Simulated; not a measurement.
Consider the substitution at a C–O bond: `FCOB[SiH3]` + `[F][AlH][SH]` → `FC[S][AlH][F]` + `OB[SiH3]`.

Calculated with an electronic-structure code (gas phase, PBE0-D4/def2-TZVP geometries, no zero-point term in ΔE). CCSD(T)/CBS adds triple-zeta CCSD(T) − MP2 to the extrapolated MP2 energy (def2 sets, frozen cores). This one scheme is used for every species. Functionals use def2-TZVPP. One conformer a species, not always the lowest. Close contacts that the SMILES don't draw, and that count in the energies: Al···F 1.96 Å in `FC[S][AlH][F]`.

| level | ΔE (kcal/mol) |
| --- | --- |
| B2PLYP | -4.8 |
| r2SCAN0 | -4.9 |
| CAM-B3LYP | -3.9 |
| CCSD(T)/def2-SVP | -4.2 |

Task: What does CCSD(T)/CBS give? (An estimate is asked.)

Result: the program gave: -6.1 kcal/mol. The listed levels differ from it by 1.3, 1.2, 2.2, 1.9 kcal/mol.

Largest T1 diagnostic among the species: 0.014.

From BLYP to BHLYP (50 % exact exchange), in def2-TZVPP and without D4, ΔE moves by +0.8 kcal/mol. At CCSD(T), def2-SVP lies +1.9 kcal/mol from the extrapolated value and def2-TZVPP +1.3 kcal/mol. Leaving LDA and LC-ωPBE aside and taking each functional with its dispersion term where it has one, the values, not all of them listed here, spread over 2.3 kcal/mol, from ωB97M-V to BHLYP-D4.

CCSD(T)/CBS has its own doubt, a few kJ/mol and more with outer-core shells, so smaller differences from it don't rank the levels.

Wall times of runs on species here (5 to 11 atoms): PBE0-D4/def2-TZVPP single point (4 runs), 1.1 to 4.7 s each; PBE0-D4/def2-TZVP vibrational analysis (4 runs), 23 s to 3 min each. They ran on 2 to 4 threads of Arm Neoverse V1 or virtual AMD Turin (where recorded). Some hosts were shared, so the times are rough. The program was a development build.
